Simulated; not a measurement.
The numbers below are computed, except where a source is named.
Species: Te. Configuration: [Kr] 4d10 5s2 5p4.

Code: a radial shooting solver on a logarithmic mesh with Libxc functionals. Model: scalar-relativistic Kohn-Sham, SCAN, spin-polarised, spherical densities, finite nucleus; open shells are filled with parallel spins first (spin-orbit coupling, left out, can overturn this in heavy ions); meta-GGA in the generalised Kohn-Sham scheme; Fermi nuclear charge, rms radius 4.7423 fm.

Energy parts (hartree):
part                        energy
total                  -6795.65501
kinetic                 7120.08299
electron-nucleus      -16437.74321
Hartree                 2698.61420
exchange-correlation    -176.60900

Orbitals (lengths in bohr, moments of r in powers of bohr; <r^-3> diverges for s and p1/2; r(90%) holds 90 % of the orbital's charge):
orbital,occ.,eigenvalue (hartree),<r^4>,<1/r>,<r^-3>,r(90%)
1s up,1,-1164.361,2.876e-06,55.57,-,0.0500
1s down,1,-1164.359,2.876e-06,55.57,-,0.0500
2s up,1,-179.1930,0.0004924,12.73,-,0.185
2s down,1,-179.1922,0.0004924,12.73,-,0.185
2p up,3,-160.7214,0.0003562,12.18,5396,0.171
2p down,3,-160.7196,0.0003562,12.18,5396,0.171
3s up,1,-35.92262,0.02124,4.559,-,0.472
3s down,1,-35.92115,0.02123,4.559,-,0.472
3p up,3,-29.86705,0.02245,4.330,1024,0.480
3p down,3,-29.86500,0.02245,4.330,1024,0.480
3d up,5,-20.74459,0.01999,4.087,140.5,0.466
3d down,5,-20.74228,0.01998,4.087,140.5,0.466
4s up,1,-6.20030,0.6469,1.815,-,1.10
4s down,1,-6.19571,0.6469,1.813,-,1.10
4p up,3,-4.31435,0.9099,1.659,192.1,1.20
4p down,3,-4.31025,0.9062,1.658,191.8,1.20
4d up,5,-1.56446,2.228,1.365,19.44,1.50
4d down,5,-1.55691,2.152,1.368,19.52,1.49
5s up,1,-0.60182,39.59,0.6155,-,3.10
5s down,1,-0.53604,38.48,0.6262,-,3.06
5p up,3,-0.25108,105.3,0.4885,15.97,3.95
5p down,1,-0.18922,129.0,0.4783,15.42,4.14

The highest occupied level is 5p down at -5.149 eV. For comparison, the ionisation energy in NIST's Atomic Spectra Database is 9.010 eV (measured). In exact Kohn-Sham theory the highest level is minus the ionisation energy, but local and semilocal functionals leave it too shallow, through self-interaction and a potential that decays too fast; potentials with the right tail come closer. Summed over all electrons, <r^2> = 61.48 bohr^2, which gives a Langevin (diamagnetic) susceptibility term of -48.7 x 10^-6 cm^3/mol. Spin moment in Bohr magnetons: 2. The density falls to 0.001 e/bohr^3 at r = 4.60 bohr. The spin density at the nucleus is -1.920 e/bohr^3 (1s -0.168, 2s 0.086, 3s 0.243, 4s 0.869, 5s -2.949).

The calculation behind this needed 0.4 s (wall time) on one thread (processor not recorded).
